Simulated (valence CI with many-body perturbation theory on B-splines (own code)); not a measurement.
**Forbidden lines of Rn62+**

Method: relativistic CI+MBPT: six valence electrons over a frozen Dirac-Fock core [Ar], radial functions for each j: 7 s, 7 p, 8 d, 6 f, 4 g, 1 h, with the one-electron correlation potential Σ1, the two-electron term Σ2, the three-electron term Σ3, Breit, model QED; selected CI, second order for the rest, scaled by the run's own slope (own B-spline code, finite nucleus).

The last digits are not significant, and no measured levels were compared; by estimate large intervals hold to a few tenths of a per cent, small ones and those within an open d or f shell to about a per cent. Core correlation moves these levels by up to 20000 cm⁻¹, and in measured spectra 5 to 20 % of such shifts remained as error; rates that hang on mixing are uncertain with them. Among the levels kept, up to 1100 cm⁻¹ of a level comes from second order outside the variational space, and about a tenth of that is noise between levels of different J, which matters for small intervals. The list stops below the first excitations out of the core. Only levels of the ground parity were solved; by the run's estimate the other parity begins above the list, which can be wrong where configurations are misplaced.

Lines 1 to 50 of 68 in falling wavelength, among levels below 316.15 eV, chosen from the decays that carry over 1 % of a level's rate. Wavelengths and rates use the calculated energies. Electric multipoles are in the length gauge with retardation, E1 and E2 with the static RPA response of the core. M1 uses the relativistic operator with retardation. Weak lines are less certain than strong ones. Lines between different terms over intervals too small for the method are left out, as are lines whose strength nearly cancels. The highest levels of a list are the least certain. Branching is blank where the lifetime is uncertain.

Levels are named by their leading jj configuration (3d3/2^4 stands for four electrons in 3d with j = 3/2), which in mixed levels can hold well under half, so a name can repeat and another be missing. Letters in brackets count levels of one name in rising energy.

```csv
λ vac (nm),Upper,Lower,Type,A (s⁻¹),Branch %
123.1,(3d3/2^4 3d5/2^2) J=2,(3d3/2^4 3d5/2^2) J=4,E2,4.10e-02,100.0
72.01,(3d3/2^3 3d5/2^3) J=4 [b],(3d3/2^3 3d5/2^3) J=3 [b],M1,4.82e+03,1.4
51.27,(3d3/2^4 3d5/2^2) J=0,(3d3/2^4 3d5/2^2) J=2,E2,1.24e+01,100.0
50.07,(3d3/2^3 3d5/2^3) J=0,(3d3/2^3 3d5/2^3) J=1 [a],M1,9.22e+04,
43.71,(3d3/2^3 3d5/2^3) J=4 [b],(3d3/2^3 3d5/2^3) J=5,M1,1.40e+04,4.2
33.09,(3d3/2^3 3d5/2^3) J=4 [b],(3d3/2^3 3d5/2^3) J=4 [a],M1,3.48e+04,10.3
30.91,(3d3/2^3 3d5/2^3) J=2 [b],(3d3/2^3 3d5/2^3) J=3 [a],M1,7.37e+04,3.1
12.18,(3d3/2^2 3d5/2^4) J=2 [a],(3d3/2^3 3d5/2^3) J=1 [b],M1,8.33e+05,1.3
11.79,(3d3/2^2 3d5/2^4) J=0,(3d3/2^3 3d5/2^3) J=1 [b],M1,2.29e+06,3.1
11.54,(3d3/2^3 3d5/2^3) J=1 [a],(3d3/2^4 3d5/2^2) J=0,M1,4.77e+06,12.8
11.30,(3d3/2^2 3d5/2^4) J=4 [a],(3d3/2^3 3d5/2^3) J=4 [b],M1,6.58e+05,1.3
11.17,(3d3/2^2 3d5/2^4) J=3 [a],(3d3/2^3 3d5/2^3) J=3 [c],M1,6.64e+05,1.4
11.13,(3d3/2^2 3d5/2^4) J=3 [a],(3d3/2^3 3d5/2^3) J=2 [b],M1,1.44e+06,3.0
10.82,(3d3/2^2 3d5/2^4) J=5,(3d3/2^3 3d5/2^3) J=4 [b],M1,4.07e+06,13.6
10.27,(3d3/2^2 3d5/2^4) J=2 [a],(3d3/2^3 3d5/2^3) J=3 [b],M1,9.17e+05,1.4
10.20,(3d3/2^2 3d5/2^4) J=3 [b],(3d3/2^3 3d5/2^3) J=2 [b],M1,1.27e+06,3.8
10.04,(3d3/2^2 3d5/2^4) J=1,(3d3/2^3 3d5/2^3) J=2 [b],M1,6.06e+06,14.9
10.02,(3d3/2^2 3d5/2^4) J=3 [b],(3d3/2^3 3d5/2^3) J=4 [b],M1,7.38e+06,22.2
9.995,(3d3/2^2 3d5/2^4) J=1,(3d3/2^3 3d5/2^3) J=1 [b],M1,6.19e+06,15.2
9.922,(3d3/2^2 3d5/2^4) J=4 [b],(3d3/2^3 3d5/2^3) J=3 [c],M1,1.06e+06,4.5
9.894,(3d3/2^3 3d5/2^3) J=3 [a],(3d3/2^4 3d5/2^2) J=2,M1,8.31e+06,25.6
9.768,(3d3/2^2 3d5/2^4) J=4 [a],(3d3/2^3 3d5/2^3) J=3 [b],M1,1.94e+06,3.9
9.722,(3d3/2^2 3d5/2^4) J=4 [b],(3d3/2^3 3d5/2^3) J=4 [b],M1,2.97e+05,1.3
9.708,(3d3/2^2 3d5/2^4) J=2 [b],(3d3/2^3 3d5/2^3) J=2 [b],M1,9.52e+05,3.5
9.669,(3d3/2^2 3d5/2^4) J=2 [b],(3d3/2^3 3d5/2^3) J=1 [b],M1,4.70e+05,1.7
9.477,(3d3/2^2 3d5/2^4) J=3 [a],(3d3/2^3 3d5/2^3) J=3 [b],M1,2.16e+06,4.5
9.420,(3d3/2^3 3d5/2^3) J=1 [a],(3d3/2^4 3d5/2^2) J=2,M1,3.24e+07,87.2
9.352,(3d3/2^2 3d5/2^4) J=1,(3d3/2^3 3d5/2^3) J=0,M1,7.89e+06,19.4
9.352,(3d3/2^2 3d5/2^4) J=3 [a],(3d3/2^3 3d5/2^3) J=2 [a],M1,6.98e+06,14.5
9.176,(3d3/2^2 3d5/2^4) J=2 [a],(3d3/2^3 3d5/2^3) J=1 [a],M1,1.51e+07,23.2
9.158,(3d3/2^3 3d5/2^3) J=3 [a],(3d3/2^4 3d5/2^2) J=4,M1,2.42e+07,74.4
9.130,(3d3/2^3 3d5/2^3) J=4 [a],(3d3/2^4 3d5/2^2) J=4,M1,2.80e+07,100.0
8.980,(3d3/2^2 3d5/2^4) J=4 [a],(3d3/2^3 3d5/2^3) J=5,M1,7.44e+06,14.8
8.956,(3d3/2^2 3d5/2^4) J=0,(3d3/2^3 3d5/2^3) J=1 [a],M1,7.05e+07,96.9
8.811,(3d3/2^3 3d5/2^3) J=1 [b],(3d3/2^4 3d5/2^2) J=0,M1,1.27e+07,92.3
8.795,(3d3/2^2 3d5/2^4) J=3 [b],(3d3/2^3 3d5/2^3) J=3 [b],M1,1.34e+07,40.4
8.768,(3d3/2^2 3d5/2^4) J=2 [a],(3d3/2^3 3d5/2^3) J=3 [a],M1,4.81e+07,73.9
8.687,(3d3/2^2 3d5/2^4) J=3 [b],(3d3/2^3 3d5/2^3) J=2 [a],M1,8.44e+06,25.4
8.673,(3d3/2^2 3d5/2^4) J=5,(3d3/2^3 3d5/2^3) J=5,M1,7.99e+06,26.6
8.645,(3d3/2^2 3d5/2^4) J=5,(3d3/2^3 3d5/2^3) J=6,M1,1.62e+07,53.8
8.596,(3d3/2^3 3d5/2^3) J=2 [a],(3d3/2^4 3d5/2^2) J=2,M1,1.77e+07,99.9
8.584,(3d3/2^3 3d5/2^3) J=6,(3d3/2^4 3d5/2^2) J=4,E2,7.44e+02,100.0
8.567,(3d3/2^2 3d5/2^4) J=1,(3d3/2^3 3d5/2^3) J=2 [a],M1,5.88e+06,14.5
8.566,(3d3/2^2 3d5/2^4) J=4 [b],(3d3/2^3 3d5/2^3) J=3 [b],M1,4.04e+06,17.1
8.556,(3d3/2^3 3d5/2^3) J=5,(3d3/2^4 3d5/2^2) J=4,M1,5.99e+06,99.9
8.493,(3d3/2^3 3d5/2^3) J=3 [b],(3d3/2^4 3d5/2^2) J=2,M1,2.82e+06,27.6
8.481,(3d3/2^2 3d5/2^4) J=6,(3d3/2^3 3d5/2^3) J=5,M1,4.95e+06,29.4
8.454,(3d3/2^2 3d5/2^4) J=6,(3d3/2^3 3d5/2^3) J=6,M1,1.19e+07,70.5
8.425,(3d3/2^2 3d5/2^4) J=2 [b],(3d3/2^3 3d5/2^3) J=3 [b],M1,7.86e+06,28.8
8.424,(3d3/2^2 3d5/2^4) J=4 [a],(3d3/2^3 3d5/2^3) J=4 [a],M1,3.97e+07,79.2
```

Timing: the calculation behind this took 4.5 min on one thread of Intel Xeon at 2.3 GHz. The host was shared, so the time is rough.
